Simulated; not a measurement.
MoCp(NO)2F (C5H5FMoN2O2) was relaxed with PBE-D4 (def2-SVP) in these states: neutral singlet, neutral triplet. The geometries follow in no particular order.

In the def2 sets Mo takes a core potential; there is no spin–orbit coupling.

A:

```tsv
atom	x (Å)	y (Å)	z (Å)
Mo1	-0.949	0.079	0.321
C2	1.009	-1.353	0.085
C3	1.416	-0.023	0.452
C4	1.041	0.873	-0.593
C5	0.378	0.099	-1.611
C6	0.370	-1.269	-1.183
H7	1.145	-2.259	0.689
H8	1.924	0.255	1.383
H9	1.228	1.953	-0.625
H10	-0.038	0.490	-2.548
H11	-0.107	-2.100	-1.718
N12	-1.762	1.667	0.093
O13	-2.108	2.768	-0.194
N14	-0.811	0.266	2.291
O15	-0.347	-0.319	3.230
F16	-2.388	-1.124	-0.073
```

B:

```tsv
atom	x (Å)	y (Å)	z (Å)
Mo1	-0.7130	-0.5536	-0.3650
C2	1.4256	0.4109	-0.8440
C3	1.3866	-0.0633	0.5178
C4	0.4222	0.7135	1.2273
C5	-0.1404	1.6725	0.3082
C6	0.4883	1.4790	-0.9562
H7	2.0630	0.0202	-1.6467
H8	2.0009	-0.8708	0.9361
H9	0.1627	0.6095	2.2885
H10	-0.9116	2.4167	0.5418
H11	0.2344	2.0096	-1.8820
N12	-2.0361	-0.8867	0.8529
O13	-2.7020	-1.0124	1.8231
N14	-0.2558	-2.3225	-0.4487
O15	0.2441	-3.3885	-0.3308
F16	-1.6688	-0.2340	-2.0224
```

**Question.** Judge from the bond lengths which geometry belongs to which state (an estimate).

**Answer.** A is the neutral triplet (Mo1–N14 1.984 Å, Mo1–C5 2.343 Å, Mo1–C2 2.437 Å); B is the neutral singlet (Mo1–N14 1.829 Å, Mo1–C5 2.395 Å, Mo1–C2 2.394 Å).

The restricted singlet is unstable towards broken spin symmetry in Hartree–Fock (as tested in another run); at PBE-D4/def2-SVP this wasn't settled. At PBE0-D4/def2-TZVP a singlet lies 0.90 eV below the neutral triplet.

Time and hardware: of two timed runs behind this (PBE-D4/def2-SVP relaxation; inputs of 16 atoms), the shorter took 17 s of wall time and the longer 91 s, on one NVIDIA H100 GPU, with 2 threads of AMD EPYC 7R13. Launch command: `dft run in.yaml --threads 2 --pin off --events-out ev --progress --plain --max-ram 22528MiB --backend cuda --devices 0, --max-vram 18GiB`. The hosts and some GPUs were shared with other jobs. The program was a development build.
